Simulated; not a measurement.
All-electron atom: the plutonium ion Pu4+ in [Rn] 5f3 7p1 (not the ground configuration). All-electron calculation, scalar-relativistic Kohn-Sham, PBEsol, spin-polarised, spherical densities, finite nucleus; open shells are filled with parallel spins first (spin-orbit coupling, left out, can overturn this in heavy ions); Fermi nuclear charge, rms radius 5.8948 fm. Program: a radial shooting solver on a logarithmic mesh with Libxc functionals.

Normalised radial functions P(r) = r R(r), r in bohr:

```
   r/bohr * 7p up (the largest magnitude, 0.66, reaches the edge; | marks zero)
0.0009954                             *
 0.001371                             *
 0.001873                             *
 0.002559                             *
 0.003495                             *
 0.004814                             |*
 0.006576                             |*
 0.008984                             |*
  0.01227                             | *
   0.0169                             |  *
  0.02309                             |  *
  0.03155                             |   *
   0.0431                             | *
  0.05935                             *
  0.08108                         *   |
   0.1108                        *    |
   0.1513                           * |
   0.2084                             |    *
   0.2847                             |     *
   0.3889                            *|
   0.5314                   *         |
   0.7259                        *    |
   0.9997                             |         *
    1.366                             |              *
    1.866                             |*
    2.549         *                   |
     3.51  *                          |
    4.795              *              |
    6.551                         *   |
     8.95                             *
```

7p up: eigenvalue -26.890 eV, 5 radial nodes at r = 0.0578, 0.164, 0.374, 0.817, 1.89 bohr, <r> = 3.43 bohr, 90 % of the charge inside 4.76 bohr.

Time and hardware: the calculation behind this took 0.36 s of wall time on one thread (processor not recorded).
